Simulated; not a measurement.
The numbers below are computed, except where a source is named.
Species: Mc. Configuration: [Rn] 5f14 6d10 7s2 7p2 7d1 (a chosen configuration; the ground configuration is not known).

Level of theory: scalar-relativistic Kohn-Sham, r2SCAN, spin-polarised, spherical densities, finite nucleus; open shells are filled with parallel spins first (spin-orbit coupling, left out, can overturn this in heavy ions); meta-GGA in the generalised Kohn-Sham scheme; Fermi nuclear charge, rms radius 6.1 fm (estimated from 0.836 A^(1/3) + 0.57 fm) (a radial shooting solver on a logarithmic mesh with Libxc functionals).

Energy parts (hartree):
total: -50433.0303
kinetic: 68448.7455
electron-nucleus: -135901.7288
Hartree: 17737.4280
exchange-correlation: -717.4749

Orbitals (lengths in bohr, moments of r in powers of bohr):
\begin{tabular}{lrrrr}
orbital & occ. & eigenvalue (hartree) & <1/r> & <r> \\ \hline
1s up & 1 & -7609.334 & 201.3 & 0.009298 \\
1s down & 1 & -7609.333 & 201.3 & 0.009298 \\
2s up & 1 & -1572.470 & 47.51 & 0.03909 \\
2s down & 1 & -1572.470 & 47.51 & 0.03909 \\
2p up & 3 & -1157.020 & 32.57 & 0.04012 \\
2p down & 3 & -1157.020 & 32.57 & 0.04012 \\
3s up & 1 & -425.3344 & 16.78 & 0.1025 \\
3s down & 1 & -425.3341 & 16.78 & 0.1025 \\
3p up & 3 & -314.7420 & 12.77 & 0.1131 \\
3p down & 3 & -314.7417 & 12.77 & 0.1131 \\
3d up & 5 & -251.2643 & 11.41 & 0.1048 \\
3d down & 5 & -251.2640 & 11.41 & 0.1048 \\
4s up & 1 & -123.8270 & 7.300 & 0.2185 \\
4s down & 1 & -123.8264 & 7.300 & 0.2185 \\
4p up & 3 & -88.04354 & 5.832 & 0.2475 \\
4p down & 3 & -88.04300 & 5.832 & 0.2475 \\
4d up & 5 & -63.82777 & 5.194 & 0.2561 \\
4d down & 5 & -63.82718 & 5.194 & 0.2561 \\
4f up & 7 & -41.89530 & 4.817 & 0.2425 \\
4f down & 7 & -41.89473 & 4.817 & 0.2425 \\
5s up & 1 & -33.29945 & 3.450 & 0.4306 \\
5s down & 1 & -33.29774 & 3.449 & 0.4306 \\
5p up & 3 & -21.39706 & 2.789 & 0.5009 \\
5p down & 3 & -21.39582 & 2.789 & 0.5009 \\
5d up & 5 & -12.46258 & 2.392 & 0.5623 \\
5d down & 5 & -12.46116 & 2.392 & 0.5623 \\
5f up & 7 & -4.32268 & 1.973 & 0.6557 \\
5f down & 7 & -4.32061 & 1.973 & 0.6556 \\
6s up & 1 & -6.71626 & 1.602 & 0.8646 \\
6s down & 1 & -6.71209 & 1.601 & 0.8649 \\
6p up & 3 & -3.37305 & 1.225 & 1.080 \\
6p down & 3 & -3.37178 & 1.225 & 1.080 \\
6d up & 5 & -0.97202 & 0.8806 & 1.472 \\
6d down & 5 & -0.96297 & 0.8896 & 1.453 \\
7s up & 1 & -0.85671 & 0.6267 & 2.059 \\
7s down & 1 & -0.81231 & 0.6479 & 1.998 \\
7p up & 2 & -0.29450 & 0.4145 & 3.018 \\
7p down & 0 & -0.20400 & 0.4235 & 2.990 \\
7d up & 1 & -0.02557 & 0.1436 & 8.722 \\
\end{tabular}

The highest occupied level is 7d up at -0.696 eV. The configuration is held as typed, so some empty levels lie below it. The density falls to 0.001 e/bohr^3 at r = 4.69 bohr. The spin density at the nucleus is -289.6 e/bohr^3 (1s -5.9, 2s 3.6, 3s 2.7, 4s 1.3, 5s 2.6, 6s 6.4, 7s -300.3). Summed over all electrons, <r^2> = 168.6 bohr^2, which gives a Langevin (diamagnetic) susceptibility term of -134 x 10^-6 cm^3/mol. Spin moment in Bohr magnetons: 3. The electron density at the nucleus is 5.382e+07 e/bohr^3 (large components only).

The calculation behind this took 0.33 s of wall time on one thread (processor not recorded).
